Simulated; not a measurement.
S-phenylthianthrenium hydroxide, `[OH-].c1ccc([S+]2c3ccccc3Sc3ccccc32)cc1`. Total charge 0; singlet. Geometry PBE-D4/def2-SVP; atoms count from 1.

```xyz
35

O    -0.089    0.612    2.913
H     0.773    0.725    3.363
C    -4.049    0.872    0.207
C    -3.255   -0.080   -0.453
C    -1.874   -0.137   -0.211
C    -1.308    0.755    0.710
S     0.473    0.750    1.035
C     0.930    0.964   -0.869
C     0.140    1.698   -1.771
C     0.672    2.153   -2.988
C     2.008    1.877   -3.321
C     2.810    1.145   -2.435
C     2.269    0.709   -1.212
S     3.355   -0.146   -0.074
C     2.233   -1.350    0.590
C     2.650   -2.694    0.693
C     1.802   -3.654    1.256
C     0.527   -3.282    1.721
C     0.106   -1.951    1.636
C     0.956   -0.991    1.063
C    -2.089    1.696    1.395
C    -3.465    1.758    1.126
H    -5.130    0.919    0.008
H    -3.709   -0.783   -1.167
H    -1.242   -0.865   -0.738
H    -0.906    1.936   -1.523
H     0.037    2.728   -3.680
H     2.428    2.227   -4.276
H     3.853    0.902   -2.688
H     3.646   -2.970    0.317
H     2.136   -4.699    1.331
H    -0.138   -4.032    2.174
H    -0.849   -1.623    2.066
H    -1.616    2.333    2.152
H    -4.086    2.499    1.652
```

Single mean-field runs in def2-TZVP are fitted with def2-universal-jkfit.

Estimate the Mulliken populations of the heavy atoms from the PBE0/def2-TZVP orbitals of the program.


```
atom  charge (e)
  O1       -0.65
  C3       -0.11
  C4       -0.11
  C5       -0.19
  C6        0.15
  S7        0.31
  C8       -0.01
  C9       -0.19
 C10       -0.17
 C11       -0.09
 C12       -0.22
 C13        0.05
 S14       -0.07
 C15        0.04
 C16       -0.19
 C17       -0.11
 C18       -0.12
 C19       -0.13
 C20        0.06
 C21       -0.14
 C22       -0.12
```
Mulliken values depend strongly on the basis.

And the Mayer bond orders between heavy atoms (over 0.3)?

O1–S7 0.62 (1.97 Å); C3–C4 1.41 (1.40 Å); C3–C22 1.42 (1.40 Å); C4–C5 1.41 (1.40 Å); C5–C6 1.35 (1.40 Å); C6–S7 0.93 (1.81 Å); C6–C21 1.43 (1.40 Å); S7–C8 0.76 (1.97 Å); S7–C20 0.97 (1.81 Å); C8–C9 1.38 (1.41 Å); C8–C13 1.37 (1.41 Å); C9–C10 1.45 (1.40 Å); C10–C11 1.41 (1.40 Å); C11–C12 1.42 (1.40 Å); C12–C13 1.38 (1.41 Å); C13–S14 1.05 (1.79 Å); S14–C15 1.08 (1.77 Å); C15–C16 1.37 (1.41 Å); C15–C20 1.28 (1.41 Å); C16–C17 1.44 (1.40 Å); C17–C18 1.39 (1.41 Å); C18–C19 1.42 (1.40 Å); C19–C20 1.38 (1.40 Å); C21–C22 1.44 (1.40 Å).
